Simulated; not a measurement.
Reactions of `C[CH2][AlH][CH3]`.

Calculated with an electronic-structure code (gas phase, PBE0-D4/def2-TZVP geometries, no zero-point term in ΔE). CBS: MP2 limit from def2 TZ/QZ plus the TZ coupled-cluster correction, frozen cores. This one scheme is used for every species. For Br outer-core shells are correlated without core-valence functions, which leaves a few kJ/mol of doubt a bond. Scalar relativity is left out up to krypton. Each species was taken in one conformer, which may not be the lowest.

(1) Order these by ΔE at CCSD(T)/CBS, lowest first. (An estimate is asked.)
A. `C[CH2][AlH][CH3]` + `F[SiH2]O[SiH2]Cl` → `[CH3][AlH][SiH2]F` + `CCO[SiH2]Cl`
B. `C[CH2][AlH][CH3]` + HBr → `[CH3][AlH][CH2]Br` + CH₄
C. `C[CH2][AlH][CH3]` + `BO` → `B[O][AlH][CH3]` + `CC`

Largest T1 diagnostic: 0.014, for `BO`.

Results:

(1) C (-160.5 kJ/mol), B (-10.1 kJ/mol), A (+202.5 kJ/mol).

Wall times of runs on species here: PBE0-D4/def2-TZVP vibrational analysis (9 runs), 1.7 s to 5.1 min each. They ran on 2 to 4 threads of various AMD EPYC, Arm Neoverse and Intel Xeon processors (where recorded). Some shared hosts; development build.
